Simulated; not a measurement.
Total energies of C₂₄H₃₄N from the program at PBE-D4/def2-TZVP, gas phase (1 Eh = 27.2114 eV = 2625.5 kJ/mol). The reference geometry is relaxed at r2SCAN-D4/def2-SVP.

Cartesian coordinates in Å:
```
C -1.654 -0.145 -0.160
C -0.938 -3.765 0.094
C -1.296 2.185 0.918
C -0.292 -1.649 1.271
C -1.054 2.048 -1.405
C -0.026 -1.765 -1.110
C -1.088 4.364 -0.367
C 0.805 3.524 1.060
C 1.048 3.386 -1.265
C 2.198 -1.085 1.615
C 2.487 -1.215 -0.953
C 1.482 -3.144 0.334
C -1.984 0.818 0.997
C -1.730 0.674 -1.463
C -1.716 2.953 -0.349
C -1.278 -2.836 1.271
C -1.001 -2.956 -1.212
N -0.373 -0.872 0.016
C 0.486 -4.308 0.280
C 0.234 2.137 0.703
C 1.138 -2.188 1.488
C 0.399 2.043 -0.873
C 1.410 -2.309 -0.955
C 0.449 4.318 -0.204
C 2.532 -0.436 0.316
H -2.491 -0.876 -0.204
H -1.656 -4.603 0.054
H -1.545 2.748 1.836
H -0.516 -0.977 2.113
H -1.100 2.497 -2.413
H -0.050 -1.178 -2.041
H -1.529 4.971 0.445
H -1.345 4.867 -1.316
H 0.367 3.936 1.984
H 1.900 3.493 1.193
H 0.814 3.682 -2.301
H 2.147 3.354 -1.166
H 1.874 -0.331 2.357
H 3.108 -1.551 2.060
H 2.348 -0.543 -1.821
H 3.466 -1.717 -1.135
H 2.509 -3.532 0.468
H -3.075 0.988 0.968
H -1.790 0.354 1.976
H -2.803 0.838 -1.671
H -1.354 0.101 -2.324
H -2.814 3.019 -0.468
H -2.318 -2.477 1.194
H -1.202 -3.383 2.227
H -2.029 -2.601 -1.399
H -0.726 -3.591 -2.073
H 0.548 -4.900 1.211
H 0.746 -4.986 -0.553
H 0.716 1.303 1.230
H 1.116 -2.758 2.435
H 0.970 1.159 -1.189
H 1.589 -2.969 -1.824
H 0.871 5.338 -0.220
H 3.016 0.547 0.321
```

```csv
state,geometry,energy (Eh)
charge 0 doublet,reference,-988.83257
charge 1 singlet,reference,-988.61704
charge -1 singlet,reference,-988.81598
charge 0 quartet,relaxed at r2SCAN-D4/def2-SVP,-988.69631
free C atom (triplet),–,-37.79597
free N atom (quartet),–,-54.53214
free H atom (doublet),–,-0.49962
```

Single mean-field runs in def2-TZVP are fitted with def2-universal-jkfit.

Other spin states of the ions weren't run at this level and may lie lower.

Work out the vertical ionisation energy to the singlet.

E(charge 1 singlet) − E(charge 0 doublet) = -988.61704 − (-988.83257) = 0.21553 Eh = 5.86 eV. For comparison, −ε of the highest occupied level of the spin that leaves is 3.41 eV at this level, 2.45 eV less.

Work out the vertical electron affinity, to the singlet.

E(charge 0 doublet) − E(charge -1 singlet) = -988.83257 − (-988.81598) = -0.01659 Eh = -0.45 eV; negative, so the extra electron isn't bound. The basis lacks diffuse functions, which makes affinities too small.

Give the fundamental gap IE − EA, the Mulliken electronegativity (IE + EA)/2 and the hardness (IE − EA)/2.

From the values in Eh: IE − EA = 0.21553 − (-0.01659) = 0.23212 Eh = 6.32 eV; (IE + EA)/2 = 2.71 eV; (IE − EA)/2 = 3.16 eV.

Which of the charge 0 states is lowest, and how far above it are the others?

The doublet. quartet: -988.69631 − (-988.83257) = 0.13626 Eh = 357.8 kJ/mol. The quartet has fallen apart, so its energy is that of loose fragments and no spin gap. The quartet differs in its bonds from the reference.

What is the binding energy per atom against free atoms?

Atoms: 24 × (-37.79597) + 1 × (-54.53214) + 34 × (-0.49962) = -978.62250 Eh. Binding: -978.62250 − (-988.83257) = 10.21007 Eh = 277.83 eV, or 4.71 eV for each of 59 atoms (no zero-point energy, no counterpoise term).

At PBE-D4/def2-TZVP the highest occupied level of the charge -1 singlet lies above zero (up to 2.47 eV). By energy differences it is unbound by 0.45 eV (vertical, to the charge 0 doublet, at PBE-D4/def2-TZVP) and held by the finite basis.

Time and hardware: 4 timed runs behind this (PBE-D4/def2-TZVP single point; inputs of 59 atoms) needed 4.7 to 9 s of wall time each, on one NVIDIA H100 GPU, with 4 threads of AMD EPYC 7R13. Launch command: `dft run in.yaml --threads 4 --pin off --events-out ev --progress --plain --max-ram 46080MiB --backend cuda --devices 0, --max-vram 37GiB`. The hosts and some GPUs were shared, and the program was a development build.
